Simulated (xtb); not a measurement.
Someone meant to run GFN2-xTB in xtb on C₂H₂F (SMILES [CH-]=CF), charge -1, singlet, at a GFN2-xTB geometry, atoms displaced at random by about 0.06 Å a coordinate.

xtb was given this input:
```
$ xtb mol.xyz --gfn 2 --chrg -1 --uhf 0 --opt --cycles 2 --json

# file mol.xyz
5

C      0.14146996     0.36942559    -0.03340813
C      1.30499991    -0.27013608     0.04318834
F     -0.99335445    -0.29625838     0.03452118
H     -0.16430497     1.55850306    -0.05761096
H      2.11148868     0.54464147    -0.02950448
```

Output, abridged:

```
     1   6 C        2.681     0.064    26.546     8.431
     2   6 C        1.899    -0.369    42.947    10.584
     3   9 F        0.776    -0.410    13.651     4.364
     4   1 H        0.924    -0.138     7.109     4.170
     5   1 H        0.918    -0.147     7.518     4.288

 Mol. C6AA /au·bohr⁶  :        427.737587
 Mol. C8AA /au·bohr⁸  :       9313.546329
 Mol. α(0) /au        :         31.837664

Wiberg/Mayer (AO) data.
largest (>0.10) Wiberg bond orders for each atom

 ---------------------------------------------------------------------------
     #   Z sym  total        # sym  WBO       # sym  WBO       # sym  WBO
 ---------------------------------------------------------------------------
     1   6 C    3.734 --     2 C    2.005     4 H    0.921     3 F    0.786
     2   6 C    3.040 --     1 C    2.005     5 H    0.931
     3   9 F    0.874 --     1 C    0.786
     4   1 H    0.981 --     1 C    0.921
     5   1 H    0.979 --     2 C    0.931
 ---------------------------------------------------------------------------

Topologies differ in total number of bonds
Writing topology from bond orders to xtbtopo.mol

molecular dipole:
                 x           y           z       tot (Debye)
 q only:       -0.600      -0.116      -0.061
   full:       -0.756       0.564      -0.090       2.407
molecular quadrupole (traceless):
                xx          xy          yy          xz          yz          zz
 q only:       -5.860      -1.036       1.934      -0.035       0.093       3.926
  q+dip:       -5.938       0.085       2.349      -0.104       0.200       3.589
   full:       -6.124       0.779       1.846      -0.216       0.319       4.278

optimized geometry written to: xtbopt.xyz

           -------------------------------------------------
          | TOTAL ENERGY              -10.095918285301 Eh   |
          | GRADIENT NORM               0.047519764750 Eh/α |
          | HOMO-LUMO GAP               4.109804536705 eV   |
           -------------------------------------------------

normal termination of xtb
```

Problem. Find the mistake and give the fix.

Solution. --cycles 2 stops the optimiser early. The run doesn't converge: `*** FAILED TO CONVERGE GEOMETRY OPTIMIZATION IN 2 ITERATIONS ***`. Mend: leave the default.
```diff
-$ xtb mol.xyz --gfn 2 --chrg -1 --uhf 0 --opt --cycles 2 --json
+$ xtb mol.xyz --gfn 2 --chrg -1 --uhf 0 --opt --json
```
The mended run converges to -10.10007 Eh.
